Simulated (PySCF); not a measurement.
Compound: C₂H₆GeS₂.
Numbering: `[CH2:1]1[CH2:2][S:3][GeH2:4][S:5]1` (hydrogens: H6, H7 on C1; H8, H9 on C2; H10, H11 on Ge4)

A linear-response calculation (PySCF, def2-SVPD basis, gas phase, vertical, core orbitals frozen in the response) gave these numbers; the functional is withheld.

Orbital energies (eV): HOMO-3 -9.22, HOMO-2 -8.56, HOMO-1 -7.04, HOMO -7.02, LUMO -0.53, LUMO+1 -0.25, LUMO+2 0.16.

```csv
state,E (eV),f,"main configurations (H = HOMO, L = LUMO)"
S1,5.07,0.0015,"H→L (72%), H-1→L (24%)"
S2,5.09,0.0079,"H-1→L (72%), H→L (24%)"
S3,5.50,0.0034,"H→L+1 (71%), H-1→L+1 (26%)"
S4,5.56,0.011,"H-1→L+1 (71%), H→L+1 (26%)"
S5,6.10,0.0016,"H→L+2 (77%), H-1→L+2 (22%)"
S6,6.13,0.0020,"H-1→L+2 (77%), H→L+2 (22%)"
```

Triplets (Tamm–Dancoff): T1 4.71 eV, H→L (49%), H-1→L (42%); T2 4.74 eV, H-1→L (50%), H→L (41%); T3 5.10 eV, H→L+1 (74%), H→L+2 (8%); T4 5.15 eV, H-1→L+1 (71%), H-1→L+2 (11%).

Vertical ionisation energy by ΔSCF with the same functional: 9.01 eV. Mean static polarisability: 93.3 au.

Question: Which of these was used?
A. PBE0
B. CAM-B3LYP
C. HF
D. PBE

Answer: A. PBE0 is a global hybrid with 25% exact exchange. In this run −ε(HOMO) = 7.02 eV differs from the ΔSCF value by -1.99 eV, and S1 differs from the orbital gap of 6.49 eV by -1.43 eV. The ratio −ε(HOMO)/IP is 0.78. Small neutral molecules mostly give 0.7 to 0.83 with PBE0, 0.5 to 0.7 with PBE, 0.85 to 0.93 with CAM-B3LYP; with Hartree–Fock the ratio is 1 or more (Koopmans' value less the relaxation energy is the ΔSCF value).

The calculation used PySCF, TDDFT PBE0/def2-SVPD, vertical, gas phase, core orbitals frozen in the response. Geometry: PBE0-D3(BJ)/def2-SVP, one conformer, isolated molecule. The PBE0/def2-SVPD calculation is non-relativistic and has no spin–orbit coupling, an omission that weighs most on germanium.

Timing: the TDDFT PBE0/def2-SVPD run behind this (11 atoms in its input) took 1.9 min (wall time) on one thread (processor not recorded).
